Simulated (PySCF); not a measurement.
**Spinor energies of Po(71+) (polonium, charge +71)**

Start: [Ne] 3s2 3p1; 3p3/2 filled at m_j = +3/2. Calculated with PySCF 2.14 in an even-tempered Gaussian basis (17 s from 26 bohr⁻², ratio 2.4; 14 p from 34 bohr⁻², ratio 2.4; 4 d from 110 bohr⁻², ratio 2.6; 4 f from 170 bohr⁻², ratio 2.6): generalised Hartree-Fock with the X2C-1e Hamiltonian and a Gaussian nucleus; one run each with spin-orbit coupling (SO) screened by Boettger's factors, then bare. This is a chosen level, not necessarily the ground level.

```tsv
spinor shell	electrons	ε, screened SO (eV)	ε, bare SO (eV)	weight of nominal j (bare SO)	rms radius, bare SO (bohr)
1s1/2	2	-100139.3	-100137.6	1.000	0.0175
2s1/2	2	-23237.4	-23237.0	1.000	0.0696
2p1/2	2	-22618.8	-22675.3	1.000	0.0585
3s1/2	2	-9421.3	-9421.3	1.000	0.167
3p3/2	1	-8552.5	-8548.2	1.000	0.170
```

(1) Where does 2p3/2 lie, and what is the 2p spin-orbit splitting (bare SO)?

```csv
quantity,screened SO,bare SO
E (hartree),-15738.33614,-15740.10212
M_J,3/2,3/2
⟨J²⟩,3.750,3.750
⟨L²⟩,2.056,2.059
⟨S²⟩,0.806,0.809
```

Each row is a mean over spinors that exchange with the open shell spreads.

Breit and QED terms are absent; they matter most for the inner s and p1/2 levels.

Densities and radii are taken from the X2C orbitals without a picture-change correction, which distorts them close to the nucleus.

## Answers

(1) At -20082.1 eV, 2593.2 eV above 2p1/2.
